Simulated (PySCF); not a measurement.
PySCF input file for C3H5FOSi, SMILES F[SiH2]C1=COC1, PBE/def2-TZVP. Coordinates come from a B3LYP-D3(BJ)/def2-SVP optimisation. The structure was generated by enumeration, and PubChem lists no compound with its InChIKey, so it may never have been made. The values are those of a single conformer.

```python
import numpy as np
from pyscf import gto, scf, dft, lo
from pyscf.data import radii
from pyscf.prop.polarizability import rks as pol

mol = gto.M(
    atom='''
    F     2.03215328   -0.96689753   -0.72829563
    Si    1.47577829    0.35719084    0.04752937
    C    -0.34754911    0.18174281    0.13387874
    C    -1.23438923   -0.75589755   -0.27751749
    O    -2.40392646   -0.18527286    0.14006278
    C    -1.57836014    0.91911777    0.64587891
    H     1.89685093    1.55816303   -0.72621197
    H     2.11035919    0.40293129    1.39420457
    H    -1.22747312   -1.72069812   -0.79117093
    H    -1.84626242    1.86023010    0.14156968
    H    -1.69054758    1.01318436    1.73691512
    ''',
    basis='def2-TZVP',
    charge=0,
    spin=0,
    max_memory=1600,
    verbose=4,
)
mf = dft.RKS(mol, xc='pbe').density_fit(auxbasis='def2-universal-jkfit')
mf.grids.level = 3
mf.conv_tol = 1e-10
mf.max_cycle = 100
mf.kernel()
mf.analyze()

# [left out here: the lines that compute and print the populations, bond orders and multipoles]
```

Log of the run:

```
[...]
MO #172 energy= 3.54100697541663   occ= 0
MO #173 energy= 3.58054333768149   occ= 0
MO #174 energy= 3.61570232723157   occ= 0
MO #175 energy= 3.75260858449002   occ= 0
MO #176 energy= 3.76519391333072   occ= 0
MO #177 energy= 3.89013878979115   occ= 0
MO #178 energy= 3.90754103976836   occ= 0
MO #179 energy= 3.96950061679805   occ= 0
MO #180 energy= 4.07345885757555   occ= 0
MO #181 energy= 4.14253775477776   occ= 0
MO #182 energy= 4.23000708113496   occ= 0
MO #183 energy= 4.23428015843285   occ= 0
MO #184 energy= 4.35815083252187   occ= 0
MO #185 energy= 4.40593775729234   occ= 0
MO #186 energy= 4.57907628747763   occ= 0
MO #187 energy= 4.66000960622978   occ= 0
MO #188 energy= 4.71107192951829   occ= 0
MO #189 energy= 4.89535725165501   occ= 0
MO #190 energy= 5.30492897293054   occ= 0
MO #191 energy= 5.43936345810873   occ= 0
MO #192 energy= 5.45694246279432   occ= 0
MO #193 energy= 5.54705774873236   occ= 0
MO #194 energy= 5.65014649782935   occ= 0
MO #195 energy= 5.92223958497203   occ= 0
MO #196 energy= 5.99931811813533   occ= 0
MO #197 energy= 6.06524492908785   occ= 0
MO #198 energy= 6.13560093970629   occ= 0
MO #199 energy= 6.41571976108033   occ= 0
MO #200 energy= 6.54925497293218   occ= 0
MO #201 energy= 6.611934971494     occ= 0
MO #202 energy= 6.61301070463619   occ= 0
MO #203 energy= 6.73956034092654   occ= 0
MO #204 energy= 6.74098285404177   occ= 0
MO #205 energy= 6.75420210603789   occ= 0
MO #206 energy= 6.76318607991165   occ= 0
MO #207 energy= 6.78400645554757   occ= 0
MO #208 energy= 6.81706066957125   occ= 0
MO #209 energy= 6.93111655761136   occ= 0
MO #210 energy= 7.02561279913219   occ= 0
MO #211 energy= 7.06883856626936   occ= 0
MO #212 energy= 8.16351673964348   occ= 0
MO #213 energy= 8.17840616909381   occ= 0
MO #214 energy= 8.39962327324271   occ= 0
MO #215 energy= 8.43365147134507   occ= 0
MO #216 energy= 8.59529388543086   occ= 0
MO #217 energy= 11.3703320560691   occ= 0
MO #218 energy= 22.0075059586982   occ= 0
MO #219 energy= 22.1362529116087   occ= 0
MO #220 energy= 22.4735186529918   occ= 0
MO #221 energy= 43.5704116908068   occ= 0
MO #222 energy= 56.4187247393477   occ= 0
 ** Mulliken pop on meta-lowdin orthogonal AOs  **
 ** Mulliken pop  **
pop of  0 F 1s            1.99995
pop of  0 F 2s            1.84881
pop of  0 F 3s            0.00149
pop of  0 F 4s            0.00046
pop of  0 F 5s            0.00004
pop of  0 F 2px           1.90792
pop of  0 F 2py           1.82092
pop of  0 F 2pz           1.89204
pop of  0 F 3px           0.00207
pop of  0 F 3py           0.00126
pop of  0 F 3pz           0.00227
pop of  0 F 4px           0.00019
pop of  0 F 4py           0.00058
pop of  0 F 4pz           0.00026
pop of  0 F 3dxy          0.00176
pop of  0 F 3dyz          0.00236
pop of  0 F 3dz^2         0.00100
pop of  0 F 3dxz          0.00077
pop of  0 F 3dx2-y2       0.00173
pop of  0 F 4dxy          0.00031
pop of  0 F 4dyz          0.00043
pop of  0 F 4dz^2         0.00016
pop of  0 F 4dxz          0.00014
pop of  0 F 4dx2-y2       0.00030
pop of  0 F 4f-3          0.00004
pop of  0 F 4f-2          0.00005
pop of  0 F 4f-1          0.00004
pop of  0 F 4f+0          0.00003
pop of  0 F 4f+1          0.00001
pop of  0 F 4f+2          0.00005
pop of  0 F 4f+3          0.00005
pop of  1 Si 1s           1.99998
pop of  1 Si 2s           1.99956
pop of  1 Si 3s           1.00785
pop of  1 Si 4s           0.00634
pop of  1 Si 5s           0.00042
pop of  1 Si 2px          1.99980
pop of  1 Si 2py          1.99979
pop of  1 Si 2pz          1.99979
pop of  1 Si 3px          0.68474
pop of  1 Si 3py          0.55116
pop of  1 Si 3pz          0.75569
pop of  1 Si 4px          0.01001
pop of  1 Si 4py          0.01270
pop of  1 Si 4pz          0.01215
pop of  1 Si 5px          0.00163
pop of  1 Si 5py          0.00127
pop of  1 Si 5pz          0.00076
pop of  1 Si 6px          0.00017
pop of  1 Si 6py          0.00014
pop of  1 Si 6pz          0.00010
pop of  1 Si 3dxy         0.00752
pop of  1 Si 3dyz         0.00840
pop of  1 Si 3dz^2        0.01091
pop of  1 Si 3dxz         0.01069
pop of  1 Si 3dx2-y2      0.01084
pop of  1 Si 4dxy         0.00243
pop of  1 Si 4dyz         0.00236
pop of  1 Si 4dz^2        0.00160
pop of  1 Si 4dxz         0.00199
pop of  1 Si 4dx2-y2      0.00247
pop of  1 Si 4f-3         0.00056
pop of  1 Si 4f-2         0.00020
pop of  1 Si 4f-1         0.00042
pop of  1 Si 4f+0         0.00045
pop of  1 Si 4f+1         0.00062
pop of  1 Si 4f+2         0.00061
pop of  1 Si 4f+3         0.00060
pop of  2 C 1s            1.99985
pop of  2 C 2s            1.05443
pop of  2 C 3s            0.00306
pop of  2 C 4s            0.00130
pop of  2 C 5s            0.00016
pop of  2 C 2px           1.13071
pop of  2 C 2py           1.05278
pop of  2 C 2pz           1.11344
pop of  2 C 3px           0.00234
pop of  2 C 3py           0.00434
pop of  2 C 3pz           0.00621
pop of  2 C 4px           0.00183
pop of  2 C 4py           0.00060
pop of  2 C 4pz           0.00035
pop of  2 C 3dxy          0.00097
pop of  2 C 3dyz          0.00096
pop of  2 C 3dz^2         0.00201
pop of  2 C 3dxz          0.00048
pop of  2 C 3dx2-y2       0.00220
pop of  2 C 4dxy          0.00062
pop of  2 C 4dyz          0.00025
pop of  2 C 4dz^2         0.00021
pop of  2 C 4dxz          0.00054
pop of  2 C 4dx2-y2       0.00031
pop of  2 C 4f-3          0.00045
pop of  2 C 4f-2          0.00040
pop of  2 C 4f-1          0.00025
pop of  2 C 4f+0          0.00037
pop of  2 C 4f+1          0.00085
pop of  2 C 4f+2          0.00031
pop of  2 C 4f+3          0.00087
pop of  3 C 1s            1.99986
pop of  3 C 2s            0.98904
pop of  3 C 3s            0.00570
pop of  3 C 4s            0.00052
pop of  3 C 5s            0.00009
pop of  3 C 2px           0.82619
pop of  3 C 2py           1.04820
pop of  3 C 2pz           0.99121
pop of  3 C 3px           0.01014
pop of  3 C 3py           0.00408
pop of  3 C 3pz           0.00287
pop of  3 C 4px           0.00079
pop of  3 C 4py           0.00070
pop of  3 C 4pz           0.00053
pop of  3 C 3dxy          0.00262
pop of  3 C 3dyz          0.00252
pop of  3 C 3dz^2         0.00175
pop of  3 C 3dxz          0.00328
pop of  3 C 3dx2-y2       0.00158
pop of  3 C 4dxy          0.00010
pop of  3 C 4dyz          0.00024
pop of  3 C 4dz^2         0.00022
pop of  3 C 4dxz          0.00006
pop of  3 C 4dx2-y2       0.00069
pop of  3 C 4f-3          0.00045
pop of  3 C 4f-2          0.00022
pop of  3 C 4f-1          0.00047
pop of  3 C 4f+0          0.00092
pop of  3 C 4f+1          0.00016
pop of  3 C 4f+2          0.00082
pop of  3 C 4f+3          0.00011
pop of  4 O 1s            1.99993
pop of  4 O 2s            1.67295
pop of  4 O 3s            0.00470
pop of  4 O 4s            0.00061
pop of  4 O 5s            0.00003
pop of  4 O 2px           1.54865
pop of  4 O 2py           1.39854
pop of  4 O 2pz           1.66488
pop of  4 O 3px           0.00238
pop of  4 O 3py           0.00552
pop of  4 O 3pz           0.00498
pop of  4 O 4px           0.00017
pop of  4 O 4py           0.00008
pop of  4 O 4pz           0.00014
pop of  4 O 3dxy          0.00346
pop of  4 O 3dyz          0.00069
pop of  4 O 3dz^2         0.00209
pop of  4 O 3dxz          0.00308
pop of  4 O 3dx2-y2       0.00281
pop of  4 O 4dxy          0.00010
pop of  4 O 4dyz          0.00012
pop of  4 O 4dz^2         0.00022
pop of  4 O 4dxz          0.00013
pop of  4 O 4dx2-y2       0.00020
pop of  4 O 4f-3          0.00005
pop of  4 O 4f-2          0.00017
pop of  4 O 4f-1          0.00009
pop of  4 O 4f+0          0.00009
pop of  4 O 4f+1          0.00010
pop of  4 O 4f+2          0.00008
pop of  4 O 4f+3          0.00002
pop of  5 C 1s            1.99986
pop of  5 C 2s            1.02584
pop of  5 C 3s            0.00437
pop of  5 C 4s            0.00080
pop of  5 C 5s            0.00005
pop of  5 C 2px           0.89537
pop of  5 C 2py           0.93452
pop of  5 C 2pz           1.09969
pop of  5 C 3px           0.00443
pop of  5 C 3py           0.00533
pop of  5 C 3pz           0.00387
pop of  5 C 4px           0.00039
pop of  5 C 4py           0.00038
pop of  5 C 4pz           0.00056
pop of  5 C 3dxy          0.00208
pop of  5 C 3dyz          0.00248
pop of  5 C 3dz^2         0.00216
pop of  5 C 3dxz          0.00268
pop of  5 C 3dx2-y2       0.00187
pop of  5 C 4dxy          0.00023
pop of  5 C 4dyz          0.00016
pop of  5 C 4dz^2         0.00027
pop of  5 C 4dxz          0.00012
pop of  5 C 4dx2-y2       0.00022
pop of  5 C 4f-3          0.00032
pop of  5 C 4f-2          0.00009
pop of  5 C 4f-1          0.00022
pop of  5 C 4f+0          0.00112
pop of  5 C 4f+1          0.00005
pop of  5 C 4f+2          0.00027
pop of  5 C 4f+3          0.00027
pop of  6 H 1s            1.10160
pop of  6 H 2s            0.00375
pop of  6 H 3s            0.00133
pop of  6 H 2px           0.00048
pop of  6 H 2py           0.00258
pop of  6 H 2pz           0.00145
pop of  7 H 1s            1.10161
pop of  7 H 2s            0.00376
pop of  7 H 3s            0.00134
pop of  7 H 2px           0.00092
pop of  7 H 2py           0.00014
pop of  7 H 2pz           0.00347
pop of  8 H 1s            0.85256
pop of  8 H 2s            0.00652
pop of  8 H 3s            0.00341
pop of  8 H 2px           0.00010
pop of  8 H 2py           0.00077
pop of  8 H 2pz           0.00033
pop of  9 H 1s            0.85716
pop of  9 H 2s            0.00517
pop of  9 H 3s            0.00296
pop of  9 H 2px           0.00033
pop of  9 H 2py           0.00055
pop of  9 H 2pz           0.00028
pop of  10 H 1s           0.85720
pop of  10 H 2s           0.00517
pop of  10 H 3s           0.00296
pop of  10 H 2px          0.00030
pop of  10 H 2py          0.00010
pop of  10 H 2pz          0.00076
 [note: PySCF takes these on meta-Lowdin orbitals]
 ** Mulliken atomic charges  **
charge of    0F =     -0.48750
charge of    1Si =      0.89326
charge of    2C =     -0.38346
charge of    3C =      0.10388
charge of    4O =     -0.31706
charge of    5C =      0.00992
charge of    6H =     -0.11120
charge of    7H =     -0.11123
charge of    8H =      0.13632
charge of    9H =      0.13355
charge of   10H =      0.13351
Dipole moment(X, Y, Z, Debye): -0.72990,  1.30001,  0.77541
Mulliken charges [-0.3033  0.4348 -0.1828  0.0118 -0.22   -0.026  -0.0461 -0.0461  0.1379
  0.12    0.1199] spin [0. 0. 0. 0. 0. 0. 0. 0. 0. 0. 0.]
lowdin charges [-0.0027  0.1929 -0.3015 -0.2243  0.233  -0.2194 -0.0381 -0.0382  0.1308
  0.1338  0.1338] spin [0. 0. 0. 0. 0. 0. 0. 0. 0. 0. 0.]
meta_lowdin charges [-0.4875  0.8933 -0.3835  0.1039 -0.3171  0.0099 -0.1112 -0.1112  0.1363
  0.1335  0.1335] spin [0. 0. 0. 0. 0. 0. 0. 0. 0. 0. 0.]
IAO charges [-0.524   1.0591 -0.446   0.0828 -0.334  -0.0416 -0.1458 -0.1458  0.1672
  0.1641  0.164 ] spin [0. 0. 0. 0. 0. 0. 0. 0. 0. 0. 0.]
bond order F1-Si2: Mayer 1.111, Wiberg (Lowdin) 1.701
bond order Si2-C3: Mayer 1.052, Wiberg (Lowdin) 1.173
bond order Si2-C4: Mayer 0.074, Wiberg (Lowdin) 0.233
bond order C3-C4: Mayer 1.671, Wiberg (Lowdin) 1.826
bond order C3-O5: Mayer 0.060, Wiberg (Lowdin) 0.332
bond order C4-O5: Mayer 1.132, Wiberg (Lowdin) 1.595
bond order Si2-C6: Mayer 0.014, Wiberg (Lowdin) 0.120
bond order C3-C6: Mayer 1.003, Wiberg (Lowdin) 1.167
bond order C4-C6: Mayer 0.059, Wiberg (Lowdin) 0.510
bond order O5-C6: Mayer 0.981, Wiberg (Lowdin) 1.292
bond order Si2-H7: Mayer 0.915, Wiberg (Lowdin) 0.928
bond order Si2-H8: Mayer 0.915, Wiberg (Lowdin) 0.928
bond order C4-H9: Mayer 0.937, Wiberg (Lowdin) 0.882
bond order C6-H10: Mayer 0.929, Wiberg (Lowdin) 0.883
bond order C6-H11: Mayer 0.929, Wiberg (Lowdin) 0.883
dipole / D [-0.7299  1.3     0.7754] traceless quadrupole (Buckingham) / D A [[-6.9084  0.7879  1.1922]
 [ 0.7879  5.2006  2.3546]
 [ 1.1922  2.3546  1.7078]]
ESP charges [-0.243   0.4133 -0.2772  0.0939 -0.2712  0.0295 -0.0662 -0.0665  0.1526
  0.1175  0.1173]
Isotropic polarizability 62.7407656027
Polarizability anisotropy 21.1886426394
 [note: both in bohr^3. PySCF forms this anisotropy from the diagonal elements alone, so it depends on the axes; the off-diagonal elements (xy 4.28, xz -0.33, yz 5.21) make the rotationally invariant anisotropy larger]
```

The calculation finished and met its thresholds.

Cost: very roughly 2.3 core-minutes.
